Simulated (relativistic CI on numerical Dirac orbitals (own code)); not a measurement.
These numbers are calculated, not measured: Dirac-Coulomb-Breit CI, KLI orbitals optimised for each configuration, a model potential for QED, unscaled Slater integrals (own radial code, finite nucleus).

The strongest absorption lines from the ground level of an ion, among the configurations computed and to levels below about 1650 eV (vacuum wavelength in Å, gf): 12.048 (0.91), 12.181 (0.82), 12.230 (1.2), 12.724 (0.045), 13.403 (0.21), 25.551 (0.81), 25.813 (0.4), 27.728 (0.049).

Q: Which ion is it?
A. At LXXI
B. Au LXIII
C. Ta LVII
D. At LXIX

A: D. At LXIX has 17 electrons and the ground level 3s2 3p5 2P°_3/2; the strongest line goes to 3s2 3p4 3d 2D_5/2. The pattern of lines fixes the number of electrons, and along that sequence the line energies rise steadily with the charge (about as its square where n changes within one kind of shell, about linearly where n is kept but much faster in heavy ions where fine structure, which grows about as Z⁴, sets the gap, and irregularly where shells cross), which fixes Z. Configurations outside the model, such as inner-shell arrays, can give stronger lines. At this charge energies of transitions that change n are usually good to better than 1 %, and those within a shell (Δn = 0) to a few per cent.

LS names give the leading component of a level, which can be under half, so a name can repeat, a term be missing and a line seem to break the LS rules.

Timing: the calculation behind this needed 2.3 s (wall time) on one thread of Arm Neoverse N1. The host was shared with other jobs.
